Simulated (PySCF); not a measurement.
# Whose spectrum? (N-doped PAH)

All values: TDA wB97X-D/6-31G*, gas phase, PySCF SCF with an in-house response code, fitting set def2-universal-JFIT up to Ne and JKFIT beyond, grid level 1 (kernel 0), vertical, one conformer each, geometries GFN2-xTB; core orbitals frozen in the response, virtual orbitals above 1.5 Eh left out. The lowest 6 singlets were sought, and the brightest is taken among them. The runs took 0.6 to 1 CPU minutes each on shared server CPUs.

Some members have small gaps, where a closed-shell solution may not be the ground state.

One system has its HOMO at -8.09 eV, its LUMO at -2.84 eV and these singlet states:

| state | eV | f |
| --- | --- | --- |
| S1 | 1.66 | 0.029 |
| S2 | 1.85 | 0.008 |
| S3 | 2.26 | 0.030 |
| S4 | 2.57 | 0.005 |
| S5 | 2.82 | 0.059 |
| S6 | 3.56 | 0.201 |

Question: Which is it?
A. c1cc2cc3nc4cnncc4c4nc(c1)c2=c34 (C14H6N4)
B. c1cnc2c(c1)cc1cc3nccc4nc2c1=c34 (C15H7N3)
C. c1cc2cc3c4c(cc5ccccc53)nc(c1)c2=4 (C17H9N)
D. c1ccc2c(c1)cc1cc3nccc4cc2c1=c43 (C17H9N)
E. c1ccc2c(c1)cc1nc3nccc4cc2c1=c43 (C16H8N2)

Answer: A.

Question: How do the candidates compare?

Answer: 
| system | HOMO / eV | LUMO / eV | S1 / eV | f(S1) | brightest state sought / eV |
| --- | --- | --- | --- | --- | --- |
| c1cc2cc3c4c(cc5ccccc53)nc(c1)c2=4 | -7.46 | -1.87 | 1.77 | 0.014 | 3.30 |
| c1cc2cc3nc4cnncc4c4nc(c1)c2=c34 | -8.09 | -2.84 | 1.66 | 0.029 | 3.56 |
| c1ccc2c(c1)cc1cc3nccc4cc2c1=c43 | -6.87 | -1.99 | 1.24 | 0.027 | 3.47 |
| c1ccc2c(c1)cc1nc3nccc4cc2c1=c43 | -7.82 | -2.09 | 1.85 | 0.023 | 3.29 |
| c1cnc2c(c1)cc1cc3nccc4nc2c1=c34 | -7.80 | -2.21 | 1.81 | 0.026 | 3.64 |

Hardware for the timed runs behind this: one thread of Arm Neoverse N1 or Arm Neoverse V1. The hosts were shared with other jobs.
